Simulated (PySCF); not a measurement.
## CH4O3Zn3

The system: CH4O3Zn3, a molecule; neutral, singlet. The structure, one conformer, was relaxed in the gas phase by PBE0-D3(BJ)/def2-SVP. No frequency run checks that it is a minimum.

SMILES: [CH3][Zn][O][Zn][O][Zn][OH]

```xyz
11

O    -5.180   -2.570    0.583
Zn   -3.449   -2.207    0.671
O    -1.709   -2.022    0.673
Zn   -0.751   -0.551    0.624
O     0.215    0.907    0.627
Zn    1.764    1.256   -0.138
C     3.457    1.728   -0.932
H    -5.727   -2.054    1.182
H     4.294    1.275   -0.379
H     3.519    1.388   -1.977
H     3.600    2.820   -0.924
```
Atoms count from 1 in this order.

Shieldings: GIAO PBE0/pcSseg-1. Shifts are against computed references at the same level: C TMS (σ 184.4 ppm), H TMS (σ 31.27 ppm). Core levels by delta-SCF with SCAN, pcX-2 on the ionised atom and pcseg-1 elsewhere, spin-free X2C; from the vacuum level, for chosen atoms.

**Question.** Give the NMR and core-level values of the distinct atoms.

**Answer.** 
| atoms | bonded to | σ (ppm) | δ (ppm) | core level (eV) |
| --- | --- | --- | --- | --- |
| O1 | 1 Zn + 1 H | 372.2 | - | 1s 537.34 |
| Zn2 | 2 O | 1570.5 | - | - |
| O3 | 2 Zn | 407.5 | - | 1s 536.11 |
| Zn4 | 2 O | 1532.1 | - | - |
| O5 | 2 Zn | 371.8 | - | 1s 535.81 |
| Zn6 | 1 C + 1 O | 1575.4 | - | - |
| C7 | 1 Zn + 3 H | 204.8 | -20.4 | 1s 289.93 |
| H8 | 1 O | 31.62 | -0.35 | - |
| H9 H10 H11 | 1 C | 31.55 | -0.28 | - |

Values are those of this one static structure, with the three H of a rotating XH3 group averaged; atoms that internal rotation interchanges would show their mean in an NMR spectrum.

**Question.** Which of O1, O3, O5 holds its core electrons tightest, and by how much against the loosest?

**Answer.** O1 (bonded to 1 Zn + 1 H), by 1.53 eV over O5 (bonded to 2 Zn).

**Question.** By CAM-B3LYP/def2-SVPD (TDDFT singlets, Tamm-Dancoff triplets, ionisation by delta-SCF), where does absorption start, and what does vertical ionisation take?

**Answer.** The lowest singlet lies at 4.98 eV (f 0.002), the strongest of the first 6 at 6.14 eV (f 0.109), the lowest triplet at 4.63 eV; vertical ionisation takes 9.74 eV.

Cost: 3 timed runs behind this (inputs of 11 atoms) took 33 s to 7.4 min of wall time each, on one thread of Arm Neoverse V1. Of these: PBE0/pcSseg-1 NMR shielding, 45 s; TDDFT CAM-B3LYP/def2-SVPD, 7.4 min. Each time covers all that its run computed. The hosts were shared with other jobs, which can slow a run.
